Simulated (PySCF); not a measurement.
## Distorted geometries of [Eu(MeCOO)]2+

[Eu(MeCOO)]2+ (singlet in the valence; each metal's 4f electrons, 6 of them, lie in its core potential, out of spins and levels). PySCF 2.14.0, RKS B3LYP, Eu lcecp-1-SVP with ECP52, O def2-SVP, C def2-SVP, H def2-SVP; non-relativistic Hamiltonian with scalar-relativistic core potentials where named; density fitting; no spin-orbit coupling. Relaxed geometry:

```xyz
8

Eu    0.0179    0.0000   -0.5212
O     1.0798    0.0000    1.3390
O    -1.0922    0.0000    1.3168
C    -0.0160    0.0000    2.0561
C    -0.0266    0.0000    3.5167
H    -1.0504    0.0000    3.9109
H     0.5437   -0.8787    3.8777
H     0.5437    0.8787    3.8777
```

**Question.** Order these distorted geometries by energy above the relaxed one, lowest first.
A.
```xyz
8

Eu    0.0563   -0.0015   -0.4666
O     1.0677   -0.0044    1.4104
O    -1.2090   -0.0264    1.2692
C    -0.0537    0.1031    1.9567
C     0.0349   -0.0138    3.5171
H    -1.0983   -0.0277    3.9361
H     0.5740   -0.8869    3.8443
H     0.6278    0.8576    3.9066
```
B.
```xyz
8

Eu   -0.1062    0.1178   -0.5937
O     1.0209   -0.0464    1.2853
O    -1.2055    0.0560    1.3207
C     0.1344   -0.1436    2.1517
C    -0.1000    0.1284    3.5620
H    -0.9105   -0.0450    3.8172
H     0.6251   -0.8921    3.9929
H     0.5417    0.8249    3.8378
```
C.
```xyz
8

Eu    0.0100   -0.0964   -0.6348
O     1.0329   -0.0182    1.3816
O    -1.1759    0.1207    1.3591
C     0.0894   -0.0345    2.0414
C    -0.0713   -0.0143    3.5308
H    -1.0153    0.0713    3.8216
H     0.5011   -0.8724    3.8143
H     0.6290    0.8438    4.0598
```

**Answer.** A (0.96 eV), C (1.87 eV), B (3.86 eV).

**Question.** Which forces (eV/Å) act in the one that lies 1.87 eV up?

**Answer.** 
```
Eu   -1.40   0.40   2.60
O     8.08  -0.62  -5.99
O     3.86  -1.05  -1.88
C   -11.31   2.24   5.88
C     6.85   1.92  -1.55
H    -4.60   0.06   1.46
H     0.13  -1.34   1.00
H    -1.62  -1.61  -1.52
```
Forces carry noise of the integration grid, about 0.01 to 0.03 eV/Å.

An lcecp potential fixes the number of 4f electrons, so in runs with it no electron can move into or out of that shell.

Run times: 4 timed runs behind this (inputs of 8 atoms) took 4.7 to 50 s of wall time each, on 2 threads of Arm Neoverse V1. The hosts were shared with other jobs.
